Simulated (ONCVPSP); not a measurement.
# Scattering properties, ONCV potential for neptunium (Np)

ONCVPSP 4.0.1 input, shortened (lines: element, Z, core and valence counts, functional; n l f; lmax; l rc ep ncon nbas qcut; lloc lpopt rc5 dvloc0; l nproj debl; icmod fcfact rcfact), PBE, scalar-relativistic:

```
  Np 93.00   13    5        4      upf
    1    0    2.00
    2    0    2.00
    2    1    6.00
    3    0    2.00
    3    1    6.00
    3    2   10.00
    4    0    2.00
    4    1    6.00
    4    2   10.00
    4    3   14.00
    5    0    2.00
    5    1    6.00
    5    2   10.00
    5    3    4.00
    6    0    2.00
    6    1    6.00
    6    2    1.00
    7    0    2.00
    3
    0    2.60    0.00    4    8    5.30
    1    3.05    0.00    4    7    5.20
    2    3.10    0.00    5   10    3.50
    3    1.70    0.00    4    9   10.20
    4    5    1.35    3.00
    0    3    3.00
    1    2    3.50
    2    2    1.90
    3    2    0.80
    0    0.00    0.00
```

The phase is arctan(r·R′/R) of the radial function R(r), unwrapped; energies in Ha, scanned from -3 to 5 Ha. A pole is an energy at which the radial function vanishes at the test radius. The pseudo phase is shifted by a multiple of π to meet the all-electron one at the reference energy, and phase errors are pseudo minus all-electron; the curves can meet again beyond the range given. Levels narrower than the energy grid can be missing from the lists of poles.

```tsv
channel	radius (bohr)	reference energy (Ha)	poles, all-electron	poles, pseudo	unbroken range about the reference energy with phases within 0.05 rad	phase error 1 Ha above the reference energy (rad)
s	2.65	-0.16	-1.75, 2.11	-1.75, 2.12	the whole range	-0.000
p	3.09	-0.88	-0.79, 1.90	-0.79, 1.89, 3.48	below 0.2	-0.026
d	3.15	-0.08	0.33, 3.01	0.33, 2.99	below 3.9	-0.001
f	1.73	-0.16	0.59	0.59	the whole range	-0.000
```

Note: no bound ghost flagged; GHOST(+) flagged for s at 56.9 eV, p at 94.4 eV.

Phases in the f channel:

```
E (Ha)  all-electron  pseudo
 -2.98         1.250   1.250
 -2.76         1.230   1.230
 -2.54         1.207   1.207
 -2.32         1.179   1.179
 -2.10         1.144   1.144
 -1.88         1.099   1.099
 -1.66         1.037   1.037
 -1.44         0.948   0.948
 -1.22         0.811   0.811
 -1.00         0.579   0.579
 -0.78         0.168   0.168
 -0.56        -0.422  -0.422
 -0.34        -0.912  -0.912
 -0.12        -1.200  -1.200
  0.10        -1.368  -1.368
  0.32        -1.477  -1.477
  0.54        -1.557  -1.557
  0.76        -1.620  -1.620
  0.98        -1.674  -1.674
  1.20        -1.725  -1.725
  1.42        -1.776  -1.776
  1.64        -1.830  -1.830
  1.86        -1.892  -1.892
  2.08        -1.967  -1.967
  2.30        -2.064  -2.063
  2.52        -2.196  -2.195
  2.74        -2.387  -2.384
  2.96        -2.669  -2.663
  3.18        -3.053  -3.043
  3.40        -3.465  -3.454
  3.62        -3.797  -3.787
  3.84        -4.025  -4.016
  4.06        -4.178  -4.170
  4.28        -4.284  -4.277
  4.50        -4.361  -4.355
  4.72        -4.419  -4.413
  4.94        -4.464  -4.459
```

The phases are scanned on a grid, which can step over a narrow ghost, so a range of agreement may be shorter than given.

Run time: the ONCVPSP run behind this took 5 s on one thread (processor not recorded).
